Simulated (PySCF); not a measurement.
Below is a simulated gas-phase C 1s photoelectron spectrum of `FC1=CC=CN=C1`.

Every computed line was given a Gaussian of 1.0 eV full width at half maximum and an area set by the number of equivalent atoms; the highest printed point is 100. Method: delta-SCF UKS SCAN, pcX-2 on the ionised atom, pcseg-1 elsewhere, spin-free X2C in PySCF.

binding energy (eV), intensity and a bar:
```
    289.6          0 
    289.7          0 
    289.8          1 
    289.9          1 
    290.0          2 #
    290.1          4 #
    290.2          6 ##
    290.3         10 ###
    290.4         15 #####
    290.5         23 #######
    290.6         32 #########
    290.7         42 #############
    290.8         55 ################
    290.9         67 ####################
    291.0         79 ########################
    291.1         89 ###########################
    291.2         97 #############################
    291.3        100 ##############################
    291.4         99 ##############################
    291.5         94 ############################
    291.6         86 ##########################
    291.7         74 ######################
    291.8         62 ###################
    291.9         49 ###############
    292.0         38 ###########
    292.1         28 ########
    292.2         21 ######
    292.3         16 #####
    292.4         14 ####
    292.5         14 ####
    292.6         15 #####
    292.7         18 #####
    292.8         21 ######
    292.9         24 #######
    293.0         27 ########
    293.1         28 ########
    293.2         28 ########
    293.3         26 ########
    293.4         23 #######
    293.5         19 ######
    293.6         15 #####
    293.7         12 ###
    293.8          8 ##
    293.9          5 ##
    294.0          3 #
    294.1          2 #
    294.2          1 
    294.3          1 
    294.4          0 
    294.5          0 
    294.6          0
```

Task: How many maxima does the curve show, and how many computed lines lie under it?

Result: The curve has 2 maxima (at 291.3 and 293.1 eV). Under it lie 5 lines from 5 inequivalent carbon sites. At this width some lines have no maximum of their own.

Task: Decompose the envelope and assign each component. Numbering: `[F:1][c:2]1[cH:3][cH:4][cH:5][n:6][cH:7]1`.

Result: 
```
position (eV)  relative area  line  atoms                          environment
       291.02              1  C 1s     C4                   aromatic CH carbon
       291.26              1  C 1s     C3                   aromatic CH carbon
       291.44              1  C 1s     C5  aromatic CH next to a ring nitrogen
       291.57              1  C 1s     C7  aromatic CH next to a ring nitrogen
       293.13              1  C 1s     C2                  aromatic C–F carbon
```

Task: What are the centre and the root-mean-square width of the whole band?

Result: The area-weighted mean of the lines is 291.68 eV. Their own spread about it is 0.75 eV (rms) and each Gaussian has σ = 1.0/2.355 = 0.42 eV; the variances add, which gives 0.86 eV.

The listed C 1s values span 2.11 eV, from C4 (bonded to 2 C (aromatic in the SMILES) and H) to C2 (bonded to F and 2 C (aromatic in the SMILES)). Summing the Pauling electronegativity differences to the bonded atoms, each weighted by its formal bond order, gives -0.35 for the lowest site and +1.43 for the highest; no listed site has a larger sum than the highest.

Shake-up satellites, vibrational structure and lifetime widths aren't simulated. Isolated species at its GFN2-xTB geometry, gas phase.

Hardware: one thread of an Arm Neoverse V2 (shared host). Cost: 57 s wall.
